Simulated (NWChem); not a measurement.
AlH$_{4}$SF; SMILES of its parts S.[F][AlH2]

```xyz
7

Al    -0.6578    -0.9221     0.0000
H     -1.4094    -0.8805     1.4003
H     -1.4094    -0.8805    -1.4003
F      0.8751    -1.5992     0.0000
S      0.0917     1.5708     0.0000
H      1.0136     1.5036     0.9831
H      1.0136     1.5036    -0.9831
```
Atoms are numbered in this order, from 1.

All runs: NWChem. Pople sets run with spherical d functions. The geometry was optimised at B3LYP/6-31G* (spherical d). Vertical excitations in the gas phase.

Predict the results for CAM-B3LYP/6-31G*, full TDDFT. Quantities: lowest excitation, singlet (eV); oscillator strength of that lowest state; lowest state with f > 0.02, singlet (eV); oscillator strength of that bright state; orbital gap (eV).


| Item | Value |
|---|---|
| lowest excitation, singlet (eV) | 6.77 |
| oscillator strength of that lowest state | 0.001 |
| lowest state with f > 0.02, singlet (eV) | 7.76 |
| oscillator strength of that bright state | 0.067 |
| orbital gap (eV) | 10.04 |
